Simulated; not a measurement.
```yaml
crystal:
  periodic: [false, false, false]
  atoms:
    - {symbol: C, position_ang: [0.594681, -2.445726, 0.111863]}
    - {symbol: O, position_ang: [-0.286180, -1.564331, 0.749314]}
    - {symbol: Au, position_ang: [-0.393904, 0.323561, 0.305287]}
    - {symbol: P, position_ang: [-0.570663, 2.422350, -0.129884]}
    - {symbol: F, position_ang: [-1.899595, 2.957083, -0.712162]}
    - {symbol: F, position_ang: [-0.374558, 3.443692, 1.014326]}
    - {symbol: F, position_ang: [0.415057, 3.005743, -1.166753]}
    - {symbol: H, position_ang: [0.408293, -2.530653, -0.967713]}
    - {symbol: H, position_ang: [1.649569, -2.169603, 0.247423]}
    - {symbol: H, position_ang: [0.457289, -3.442127, 0.548291]}
basis:
  gaussian: {orbitals: x2c-TZVPPall}
hamiltonian: {xc: {name: TPSS}}
```

```sh
$ dft run in.yaml --threads 4 --pin off --events-out ev --progress --plain --max-ram 11315MiB
```

Shortened log:

```
Error: YAML parse error: error: line 16 column 19: hamiltonian.xc: no functional is named "TPSS"; the names, which are not case-sensitive, are SVWN5, SPW92, PBE, PBE0, PBEsol, revPBE, revPBE0, RPBE, rPW86-PBE, HSE06, wPBEh, LC-wPBE, HISS, HF, BLYP, B3LYP, B3LYP5, BHLYP, CAM-B3LYP, r2SCAN, r2SCANh, r2SCAN0, r2SCAN50, B97, wB97, wB97X, wB97X-V, B97M-V, wB97M-V, B2PLYP, B2GP-PLYP, PBE0-DH, PBE-QIDH
14 | basis:
15 |   gaussian: {orbitals: x2c-TZVPPall}
16 | hamiltonian: {xc: {name: TPSS}}
```

In this input the method's name isn't one that the program takes here. The input was rejected before any iteration.
